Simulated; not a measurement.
Energy profile

The step: CH₆SSi ([CH3][SiH2][SH]) + NH₃ → CH₇NSi ([CH3][SiH2][NH2]) + H₂S; bonds formed: Si1–N7, S2–H6; bonds broken: Si1–S2, H6–N7 (atoms numbered as in the saddle structure below).

```json
{"atom": "Si1", "x (Å)": "-0.7825", "y (Å)": "0.2255", "z (Å)": "0.0273"}
{"atom": "S2", "x (Å)": "1.1140", "y (Å)": "-1.8817", "z (Å)": "0.5168"}
{"atom": "H3", "x (Å)": "-1.7119", "y (Å)": "-0.8977", "z (Å)": "0.2442"}
{"atom": "H4", "x (Å)": "-1.6484", "y (Å)": "1.3018", "z (Å)": "-0.5781"}
{"atom": "C5", "x (Å)": "0.1511", "y (Å)": "1.0601", "z (Å)": "1.4006"}
{"atom": "H6", "x (Å)": "0.8677", "y (Å)": "-0.8585", "z (Å)": "-1.1057"}
{"atom": "N7", "x (Å)": "0.2270", "y (Å)": "-0.0678", "z (Å)": "-1.5228"}
{"atom": "H8", "x (Å)": "0.3065", "y (Å)": "-2.8793", "z (Å)": "0.1223"}
{"atom": "H9", "x (Å)": "1.1841", "y (Å)": "1.2490", "z (Å)": "1.0980"}
{"atom": "H10", "x (Å)": "-0.3145", "y (Å)": "2.0121", "z (Å)": "1.6650"}
{"atom": "H11", "x (Å)": "0.1934", "y (Å)": "0.4012", "z (Å)": "2.2680"}
{"atom": "H12", "x (Å)": "-0.3318", "y (Å)": "-0.4130", "z (Å)": "-2.2983"}
{"atom": "H13", "x (Å)": "0.7453", "y (Å)": "0.7482", "z (Å)": "-1.8375"}
```

Electronic energies by CCSD(T) at an estimated basis limit (MP2 extrapolated from triple and quadruple zeta, plus CCSD(T) − MP2 in triple zeta), on PBE0-D4/def2-TZVP structures; CH$_{9}$NSSi, closed shell; no counterpoise correction. Computed with an electronic-structure code (basis: def2-TZVPP and def2-QZVPP); correlated methods freeze the cores. Extrapolation: Hartree–Fock as exp(−7.88 √X), correlation as X^−2.97.

(1) Give the profile in kJ/mol, counted from the separated reactants. (An estimate is asked for; the value comes from the calculation.)

T1 diagnostic: at most 0.011.

Answers

(1) Computed:
| point | kJ/mol |
| --- | --- |
| separated: CH$_{6}$SSi (linked as [CH3][SiH2][SH]; Si1, S2, H3, H4, C5, H8, H9, H10, H11; singlet) + NH$_{3}$ (H6, N7, H12, H13; singlet) | 0.0 |
| start structure | -13.5 |
| saddle | 90.4 |
| end structure | 0.6 |
| separated: CH$_{7}$NSi (linked as [CH3][SiH2][NH2]; Si1, H3, H4, C5, N7, H9, H10, H11, H12, H13; singlet) + H$_{2}$S (S2, H6, H8; singlet) | 14.6 |

For scale, one of the runs: CCSD(T)/def2-TZVPP, 272 basis functions, launched by `dft run in.yaml --threads 8 --pin off --events-out ev --progress --plain --max-ram 19148MiB`. The run took 26 s on 8 CPU threads of an AMD EPYC 9R45 (shared host), with 6.9 GiB of host memory at its peak.
